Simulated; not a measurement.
Molecular dynamics of C₂H₈SiZn

Input file:

```yaml
crystal:
  periodic: [false, false, false]
  atoms:
    - { symbol: C, position_ang: [-1.861197, 2.076673, -0.138436] }
    - { symbol: Zn, position_ang: [-0.660422, 0.612231, 0.348089] }
    - { symbol: C, position_ang: [0.533731, -0.859182, 0.867157] }
    - { symbol: Si, position_ang: [1.589973, -1.562455, -0.512334] }
    - { symbol: H, position_ang: [-2.828967, 1.693222, -0.503119] }
    - { symbol: H, position_ang: [-2.063719, 2.730388, 0.725818] }
    - { symbol: H, position_ang: [-1.425661, 2.700283, -0.936604] }
    - { symbol: H, position_ang: [1.191909, -0.497729, 1.678317] }
    - { symbol: H, position_ang: [-0.085879, -1.667323, 1.296884] }
    - { symbol: H, position_ang: [2.475526, -0.506522, -1.098293] }
    - { symbol: H, position_ang: [0.734794, -2.088196, -1.62437] }
    - { symbol: H, position_ang: [2.477012, -2.686589, -0.069307] }
magnetization:
  spin_polarized: true
basis:
  gaussian: { orbitals: def2-SVP }
hamiltonian:
  xc: b3lyp
md:
  timestep: 2.5
  n_steps: 40
  ensemble: nvt_nose_hoover
  temperature: 2000.0
  initial_velocities: maxwell_boltzmann
  seed: 671910
```

Launched with:

```bash
$ dft run input.yaml --threads 4 --pin off --max-ram 5120MiB --backend cpu --events-out ev --progress --plain --runs-dir out
```

It starts from a relaxed structure.

Output, in part (one step line in 2, the closing report, with atoms numbered from 0):

```
md step     0: t =     0.00 fs  T =  2000.0 K  F+E_penalty+E_count = -58492.87031313 eV  E_kin = 2.585200 eV  conserved = -58490.28511315 eV  (28 SCF iters)
md step     2: t =     5.00 fs  T =  1014.9 K  F+E_penalty+E_count = -58491.34801014 eV  E_kin = 1.311839 eV  conserved = -58490.03675017 eV  (30 SCF iters)
md step     4: t =    10.00 fs  T =   882.9 K  F+E_penalty+E_count = -58491.34949899 eV  E_kin = 1.141297 eV  conserved = -58490.21143798 eV  (30 SCF iters)
md step     6: t =    15.00 fs  T =  1259.6 K  F+E_penalty+E_count = -58491.69650397 eV  E_kin = 1.628193 eV  conserved = -58490.07930961 eV  (30 SCF iters)
md step     8: t =    20.00 fs  T =  1378.1 K  F+E_penalty+E_count = -58491.91712494 eV  E_kin = 1.781347 eV  conserved = -58490.15920509 eV  (31 SCF iters)
md step    10: t =    25.00 fs  T =  1117.3 K  F+E_penalty+E_count = -58491.40106554 eV  E_kin = 1.444247 eV  conserved = -58489.99488976 eV  (30 SCF iters)
md step    12: t =    30.00 fs  T =  1019.5 K  F+E_penalty+E_count = -58491.36871104 eV  E_kin = 1.317841 eV  conserved = -58490.10294614 eV  (31 SCF iters)
md step    14: t =    35.00 fs  T =  1521.5 K  F+E_penalty+E_count = -58491.55319226 eV  E_kin = 1.966717 eV  conserved = -58489.66127864 eV  (32 SCF iters)
md step    16: t =    40.00 fs  T =  1465.7 K  F+E_penalty+E_count = -58491.60721369 eV  E_kin = 1.894550 eV  conserved = -58489.81635777 eV  (31 SCF iters)
md step    18: t =    45.00 fs  T =  2064.6 K  F+E_penalty+E_count = -58490.23734693 eV  E_kin = 2.668663 eV  conserved = -58487.70715866 eV  (30 SCF iters)
md step    20: t =    50.00 fs  T =  1535.0 K  F+E_penalty+E_count = -58489.54144279 eV  E_kin = 1.984166 eV  conserved = -58487.73217126 eV  (33 SCF iters)
md step    22: t =    55.00 fs  T =  2542.4 K  F+E_penalty+E_count = -58491.58075850 eV  E_kin = 3.286300 eV  conserved = -58488.52184153 eV  (34 SCF iters)
md step    24: t =    60.00 fs  T = 30933.4 K  F+E_penalty+E_count = -58486.93695708 eV  E_kin = 39.984474 eV  conserved = -58447.34820061 eV  (138 SCF iters)
md step    26: t =    65.00 fs  T = 29408.7 K  F+E_penalty+E_count = -58486.35304826 eV  E_kin = 38.013707 eV  conserved = -58447.30493520 eV  (33 SCF iters)
md step    28: t =    70.00 fs  T = 26764.3 K  F+E_penalty+E_count = -58486.86116933 eV  E_kin = 34.595516 eV  conserved = -58447.46359536 eV  (34 SCF iters)
md step    30: t =    75.00 fs  T = 22815.3 K  F+E_penalty+E_count = -58485.89340769 eV  E_kin = 29.491036 eV  conserved = -58446.72617841 eV  (36 SCF iters)
md step    32: t =    80.00 fs  T = 19390.6 K  F+E_penalty+E_count = -58485.90411746 eV  E_kin = 25.064262 eV  conserved = -58446.78788600 eV  (36 SCF iters)
md step    34: t =    85.00 fs  T = 16904.4 K  F+E_penalty+E_count = -58486.52264640 eV  E_kin = 21.850584 eV  conserved = -58447.30708428 eV  (77 SCF iters)
md step    36: t =    90.00 fs  T = 15036.4 K  F+E_penalty+E_count = -58486.43803381 eV  E_kin = 19.436078 eV  conserved = -58447.19915511 eV  (35 SCF iters)
md step    38: t =    95.00 fs  T = 13434.2 K  F+E_penalty+E_count = -58486.33043137 eV  E_kin = 17.365097 eV  conserved = -58447.18469722 eV  (34 SCF iters)
md step    40: t =   100.00 fs  T = 12305.1 K  F+E_penalty+E_count = -58486.42401069 eV  E_kin = 15.905535 eV  conserved = -58446.97114792 eV  (71 SCF iters)
Total energy: -58486.42444712 eV, -2149.3364549095 hartree
Atom 0 at    -2.115425     2.014698     0.560171 Å, force    -3.467854    -0.955335     1.096818 eV/Å
Atom 1 at    -0.570291     0.731474     0.227988 Å, force     1.211182     0.441196     1.566202 eV/Å
Atom 2 at     1.361094    -0.043454     0.785685 Å, force    -1.710359     0.047433    -1.288619 eV/Å
Atom 3 at     1.826229    -1.609022    -0.037638 Å, force    -2.423546    -0.504924    -0.206198 eV/Å
Atom 4 at    -2.407605     2.114767     1.831832 Å, force     1.245826     0.142422    -3.800157 eV/Å
Atom 5 at    -1.989732     2.951478    -0.038838 Å, force     0.380571     0.019677     1.065589 eV/Å
Atom 6 at    -3.203963     1.709361     0.100189 Å, force     2.396678     0.091988     1.050205 eV/Å
Atom 7 at     2.151260     0.277097     1.421622 Å, force     0.580445     1.221557     1.110383 eV/Å
Atom 8 at   -18.559526   -16.606347   -16.002404 Å, force     0.000001    -0.000002     0.000004 eV/Å
Atom 9 at     3.125753    -1.575486    -0.792858 Å, force    -0.298772    -0.223764    -0.173190 eV/Å
Atom 10 at     0.391352    -1.820755    -0.721139 Å, force     1.497518    -0.232477    -0.486390 eV/Å
Atom 11 at     1.709598    -2.790819     0.881200 Å, force     0.588311    -0.047771     0.065355 eV/Å
Dipole moment:    -0.055949     0.123207    -0.161613 e Å
```

The run went to its last step. The conserved energy changed by up to 3600 meV per atom, so the integration failed: the time step of 2.5 fs is too long for the fastest motions that this run met, and the later frames carry no physical meaning.

Parted: C3–H9 1.11 → 30.87 Å. It ends as C2H7SiZn + H. Pairs count as bonded within 1.25 times the sum of covalent radii (0.12 Å more for H–H).

Last frame:

```xyz
12
Properties=species:S:1:pos:R:3
C -2.115 2.015 0.560
Zn -0.570 0.732 0.228
C 1.361 -0.043 0.786
Si 1.826 -1.609 -0.038
H -2.408 2.115 1.832
H -1.990 2.951 -0.039
H -3.204 1.709 0.100
H 2.151 0.277 1.422
H -18.559 -16.606 -16.002
H 3.126 -1.575 -0.793
H 0.391 -1.821 -0.721
H 1.710 -2.791 0.881
```

Time of the run: 4.1 min on 4 threads of Arm Neoverse N1, on a shared host, peak memory 0.44 GiB.
